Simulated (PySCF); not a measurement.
# How a change of structure moves an absorption spectrum

Computed, not measured: PySCF 2.14.0, density-fitted response routines, TDDFT CAM-B3LYP/def2-SVPD, vertical, gas phase, core orbitals frozen in the response. Geometries: GFN2-xTB; one conformer of each isolated species. Triplets are in the Tamm–Dancoff approximation.

Parent: `n1nc(C)n(c1)C`, with lowest singlet excitation energy 6.04 eV, HOMO energy -8.45 eV, LUMO energy 0.83 eV, lowest triplet energy 5.02 eV. Its spectrum: 6.04 eV (f 0.000); 6.60 eV (f 0.012); 6.77 eV (f 0.006); 6.92 eV (f 0.029); 7.02 eV (f 0.148).

Shifts from the parent:

```tsv
change	SMILES	Δ S1 (eV)	Δ HOMO (eV)	Δ LUMO (eV)	Δ T1 (eV)
CH3 replaced by ethynyl	C#Cc1nncn1C	-0.81	-0.06	-0.73	-1.01
CH3 replaced by C2H5	CCc1nncn1C	-0.03	+0.02	0.00	-0.01
CH3 replaced by vinyl	C=Cc1nncn1C	-1.03	+0.44	-0.89	-1.70
```

Question: Predict the same shifts for this change: CH3 replaced by SiH3 (`Cn1cnnc1[SiH3]`).

Answer: Δ lowest singlet excitation energy -0.47 eV, Δ HOMO energy -0.14 eV, Δ LUMO energy -0.03 eV, Δ lowest triplet energy -0.19 eV. Spectrum: 5.57 eV (f 0.000); 6.34 eV (f 0.011); 6.64 eV (f 0.251); 7.03 eV (f 0.016); 7.04 eV (f 0.007). S1 falls most with CH3 replaced by vinyl (-1.03 eV); all changes lower it. S1 is simply the lowest singlet of each species and needn't be the same kind of state throughout. Over these 4 changes the shifts of S1 and of the HOMO–LUMO gap correlate with r = 0.86.

Time and hardware: 5 timed runs behind this (TDDFT CAM-B3LYP/def2-SVPD; inputs of 13 to 17 atoms) took 38 s to 2 min of wall time each (median 93 s), on one thread of Arm Neoverse N1 (where recorded). Some hosts were shared with other jobs, which can slow a run.
